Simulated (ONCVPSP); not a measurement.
# PBEsol ONCV dataset for silver (Ag), scalar-relativistic all-electron reference.

The input file (ONCVPSP 4.0.1):

```
# ATOM AND REFERENCE CONFIGURATION
# atsym  z   nc   nv     iexc    psfile
  Ag 47.00    8    1  -116133      upf
#
#   n    l    f
    1    0    2.00
    2    0    2.00
    2    1    6.00
    3    0    2.00
    3    1    6.00
    3    2   10.00
    4    0    2.00
    4    1    6.00
    4    2   10.00
#
# PSEUDOPOTENTIAL AND OPTIMIZATION
# lmax
    2
#
#   l,   rc,      ep,       ncon, nbas, qcut
    0    1.30    0.02    4    7    4.40
    1    1.40    0.14    3    7    5.40
    2    1.45    0.00    4    9    8.50
#
# LOCAL POTENTIAL
# lloc, lpopt,  rc(5),   dvloc0
    4    5    1.05    0.00
#
# VANDERBILT-KLEINMAN-BYLANDER PROJECTORs
# l, nproj, debl
    0    1    1.40
    1    2    1.10
    2    1    1.70
#
# MODEL CORE CHARGE
# icmod, fcfact, rcfact
    1    0.65    0.00
#
# LOG DERIVATIVE ANALYSIS
# epsh1, epsh2, depsh
   -2.00    5.00    0.02
#
# OUTPUT GRID
# rlmax, drl
    6.00    0.01
#
# TEST CONFIGURATIONS
# ncnf
    4
# nvcnf
#   n    l    f
    2
    4    2   10.00
    5    0    1.00
#
    1
    4    2    9.00
#
    1
    4    2    8.00
#
    3
    4    2    9.00
    5    0    1.00
    5    1    1.00
#
```

Command:

```bash
oncvpsp.x < Ag.dat > Ag.out
```

Output (shortened: citation, most of the input echo, consistency checks and plot data are left out):

```
ONCVPSP  (Optimized Norm-Conservinng Vanderbilt PSeudopotential)
scalar-relativistic version 4.0.1

#   n    l    f        energy (Ha)
    1    0    2.00    -9.3065753E+02
    2    0    2.00    -1.3728676E+02
    2    1    6.00    -1.2319536E+02
    3    0    2.00    -2.5402640E+01
    3    1    6.00    -2.0775079E+01
    3    2   10.00    -1.3471762E+01
    4    0    2.00    -3.7919455E+00
    4    1    6.00    -2.4535113E+00
    4    2   10.00    -5.7486795E-01

Reference configufation results
  iterations    23
  all-electron total energy (Ha)   -5.31321889D+03

Begin loop to  construct optimized pseudo wave functions
and semi-local pseudopoentials for all angular momenta

   Wellstate for l =  0  n =  6
     eigenvalue =   0.0200
     asymptotic potential =   0.5200
     half-point radius =  8.4724

Calculating optimized projector #   1

 for l=   0

    Fraction of norm inside rc  0.016938
    Optimizing pswf for qcut=   4.39 a_B^-1,  ecut=   9.64 Ha

optimize: ERROR ps0norm > uunorm, code will stop
```

The run stopped because the continuity conditions at rc already need more norm inside rc than the all-electron wave has, so norm conservation cannot be met.

The run took about 0.47 s on one core of a shared server CPU.
